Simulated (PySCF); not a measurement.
**Relativistic terms along the 12-electron series**

Hartree-Fock calculated with PySCF 2.14 for the closed shells 1s1/2, 2s1/2, 2p1/2, 2p3/2, 3s1/2, each ion in its own even-tempered s, p basis with a Gaussian nucleus. DC is four-component Dirac-Coulomb; Gaunt and Breit enter at first order (for levels, after relaxing the spinors in their mean field); X2C-1e keeps the bare 1/r₁₂; QED is absent.

Interval 2p3/2 − 2p1/2 (occupied levels) in eV:

```
  ion  bare X2C-1e  screened X2C-1e     DC  DC+Breit  bare/DC+Breit  screened/DC+Breit
 Cl⁵⁺        2.053            1.810  1.780     1.707          1.202              1.060
 V¹¹⁺        8.219            7.499  7.405     7.191          1.143              1.043
Zn¹⁸⁺        26.86            25.05  24.82     24.28          1.107              1.032
Sr²⁶⁺        75.82            71.73  71.26     70.02          1.083              1.024
Cd³⁶⁺        210.4            201.3  200.4     197.5          1.065              1.019
Ba⁴⁴⁺        413.9            398.2  397.1     392.1          1.056              1.016
Sm⁵⁰⁺        649.6            627.1  625.9     618.5          1.050              1.014
Lu⁵⁹⁺         1194             1157   1157      1144          1.044              1.012
Rn⁷⁴⁺         2912             2832   2837      2807          1.037              1.009
Rf⁹²⁺         7548             7354   7390      7314          1.032              1.005
```

The bare one-electron operator overshoots most at low Z (ratio 1.20 for Cl⁵⁺, 1.03 for Rf⁹²⁺), because the two-electron spin-orbit terms, set mainly by the inner electrons, fall against the nuclear term as σ/Z; here (ratio − 1) × Z is 3.4 for the first ion and 3.3 for the last. From Z = 23 to 104 the DC+Breit interval grows as Z to the power 4.59.

Run times: 10 timed runs behind this took 94 s to 4 min of wall time each (median 2.6 min), on one thread of various AMD EPYC, Arm Neoverse and Intel Xeon processors. The hosts were shared, so the times are rough.
